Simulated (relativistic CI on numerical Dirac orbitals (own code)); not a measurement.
## One change at a time: Md LXXXIII

Base calculation: Dirac-Coulomb-Breit CI, orbitals from a KLI potential per configuration, a model potential for QED, unscaled Slater integrals.

CI space (outside the closed core [Ne]): 3s²3p⁶3d, 3s²3p⁵3d², 3s3p⁶3d², 3s²3p⁶4s, 3s²3p⁶4p, 3s²3p⁶4d, 3s²3p⁵3d4s, 3s²3p⁶4f, 3s²3p⁵3d4p, 3s²3p⁵3d4d, 3s²3p⁵3d4f, 3s3p⁶3d4s, 3s²3p⁶5s, 3s²3p⁶5p, 3s3p⁶3d4p, 3p⁶3d²4p, 3s²3p⁶5d, 3s²3p⁶5f, 3s²3p⁶5g, 3s3p⁶3d4d, 3p⁶3d³, 3p⁵3d⁴, 3p⁵3d³4s, 3p⁶3d²4s, 3p⁵3d²4s², 3p⁶3d²4d, 3p⁵3d³4d, 3p⁵3d²4s4d. Double excitations out of closed p, d and f shells are left out; levels of such configurations are missing from the list, as are those of other unlisted configurations, and high levels can miss mixing partners. These lack a partner that the ground configuration has and come out too high: 3s²3p⁵3d4p, 3s²3p⁵3d4f.

Variants: (1) QED terms removed; (2) configuration mixing switched off. Shifts of the energy above 3s²3p⁶3d ²D3/2, in eV, for the lowest level and the first level of each name with at least 55 % of one term (blank where a level changes its place among those of its configuration and J or its character, or is not in the variant):

```tsv
Level	Base	Δ(1)	Δ(2)
3s²3p⁶3d ²D3/2	0.00	0.00	0.00
3s²3p⁶3d ²D5/2	326.86	-0.70	-0.04
3s²3p⁵3d² ⁴D°1/2	392.21	+3.53	-1.47
3s²3p⁵3d² ⁴G°9/2	706.13	+2.86	-1.52
3s²3p⁵3d² ²H°11/2	721.42	+2.86	-1.50
3s²3p⁵3d² ²G°9/2	748.61	+2.86	-1.49
3s²3p⁵3d² ²F°5/2	786.57	+2.86	-1.14
3s²3p⁵3d² ²P°1/2	795.05	+2.87	-1.50
3s²3p⁵3d² ⁴G°11/2	1031.02	+2.19	-1.53
3s²3p⁵3d² ²H°9/2	2361.74	+2.94	-1.53
3s3p⁶3d² ⁴F3/2	2394.74	+17.16	-0.94
3s3p⁶3d² ⁴F7/2	2716.21	+16.48	-1.00
3s3p⁶3d² ⁴P3/2	2732.25	+16.48	-0.94
3s3p⁶3d² ²G9/2	2740.33	+16.49	-0.98
3s3p⁶3d² ²F5/2	2746.21	+16.50	-1.11
3s3p⁶3d² ²G7/2	2754.00	+16.50	-1.02
3s3p⁶3d² ²P1/2	2767.67	+16.51	-0.68
3s3p⁶3d² ⁴F9/2	3043.28	+15.81	-0.99
```

At this charge energies of transitions that change n are usually good to better than 1 %, and those within a shell (Δn = 0) to a few per cent.

Ionisation energy from the two ground configurations alone: base 11560 eV. The NIST ASD value (theoretical) is 11560 eV.

LS names give the leading component of a level, which can be under half, so a name can repeat, a term be missing and a line seem to break the LS rules.

Run times: 3 timed runs behind this took 2 to 3.1 s of wall time each, on one thread of Intel Xeon Platinum 8375C (Ice Lake). The hosts were shared, so the times are rough.
